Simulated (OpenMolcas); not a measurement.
# V3+: moving the ligands

V3+ with 6 ligands (cyanide (C-bound)) in octahedral coordination (Oh) at 2.02 Å. A charge of +0.5 e stands 2.4 Å behind each ligand. Ligand basis ANO-RCC-VDZP.
```
V     0.0000    0.0000    0.0000
C     2.0200    0.0000    0.0000
N     3.1800    0.0000    0.0000
C     0.0000    2.0200    0.0000
N     0.0000    3.1800    0.0000
C    -2.0200    0.0000    0.0000
N    -3.1800    0.0000    0.0000
C     0.0000   -2.0200    0.0000
N     0.0000   -3.1800    0.0000
C     0.0000    0.0000    2.0200
N     0.0000    0.0000    3.1800
C     0.0000    0.0000   -2.0200
N     0.0000    0.0000   -3.1800
```

```
Program             : OpenMolcas 26.06
Method              : SS-CASPT2, IPEA 0.25 Eh, imaginary shift 0.1 Eh (closed shells correlated: 3s 3p and the ligand valence shells)
Basis               : ANO-RCC-VDZP [5s4p2d1f]
Scalar Hamiltonian  : DKH2, point nucleus
Active space        : 2 electrons in 5 orbitals (3d)
State averaging     : 2S+1 = 3 even, 10 roots; 2S+1 = 1 even, 15 roots
Spin-orbit coupling : RASSI with atomic mean-field integrals over the reference wave functions
```

Runs around this geometry, states (labels of O, the rotations of Oh). Energies in cm-1 above the lowest state or level, χT in cm3 K/mol; under a threefold ground state the first gap can be a small split of the lowest multiplet, not the spin-orbit step; 10Dq and B are least-squares fits to the states below 45000 cm-1, weighted by degeneracy, with a free offset, and given where the rms deviation is under 5 % of |10Dq| (or 100 cm-1) and under 700 cm-1.

| R (Å) | Ground state | First state of that spin | 10Dq | B (rms of fit) | First gap with spin-orbit (degeneracies) | χT at 300 K | First state of another spin |
| --- | --- | --- | --- | --- | --- | --- | --- |
| 1.93 | 3T1 | 3T2 40620 |  |  | 1 (2, 3) | 0.964 | 2S+1 = 1: 5520 |
| 2.02 | 3T1 | 3T2 32610 |  |  | 2 (2, 3) | 0.947 | 1T2 7100 |
| 2.14 | 3T1 | 3T2 23910 | 25091 | 713 (270) | 3 (2, 3) | 0.928 | 1T2 8580 |

Taking the first state of the same spin as R^-n, n = -ln(23910 / 40620) / ln(2.14 / 1.93) = 5.1 between the shortest and longest distance.

Roots that are degenerate in the reference are averaged as groups; the widest CASPT2 spread within a group is 1100 cm-1 (the 3-fold group of multiplicity 1 near 36400 cm-1 above the lowest state of its run, R = 2.14). Shifts and gaps below about the spread of the groups concerned are not significant. Over all roots computed the reference weight is 0.55 to 0.56 in R = 1.93, 0.55 to 0.56 in R = 2.02, 0.56 to 0.57 in R = 2.14; a low but even weight reflects the number of correlated electrons. An orbital triplet at a regular site is open to Jahn-Teller coupling, which can distort the site and quench the lowest spin-orbit gaps and is left out. Ligand-to-metal charge-transfer states are missing. With cyanide B can be far above the real value. With no ligand orbital active B as a rule stays too high, so bands that hang on it stand too high and its fall with covalency is understated. With one d shell and no ligand orbital active, 10Dq can be off by a tenth or more. No π* orbital is active, which lowers the field, and the bond length is a model value, so 10Dq can be off either way by tens of per cent, and charge-transfer states below the high d-d states are missing. The least metal-like active orbital is 80 % on the metal (Löwdin) and no ligand orbital is active, so the numbers are rough (holds for R = 1.93). The least metal-like active orbital is 82 % on the metal (Löwdin) and no ligand orbital is active, so the numbers are rough (holds for R = 2.02). The least metal-like active orbital is 85 % on the metal (Löwdin) and no ligand orbital is active, so the numbers are rough (holds for R = 2.14). No measured value stands beside these numbers; the geometry is a model, was not optimised and need not be the one that this ion takes.

A state without a sure symmetry label is named by its multiplicity alone.

Cost: 3 timed runs behind this (inputs of 13 atoms) needed 3.7 to 4.7 min of wall time each, on one thread of Arm Neoverse V1 or Arm Neoverse V2. Launch command: `OMP_NUM_THREADS=1 MOLCAS_MEM=2457 MOLCAS_PROJECT=a pymolcas a.inp > a.log`. The hosts were shared, so the times are rough.
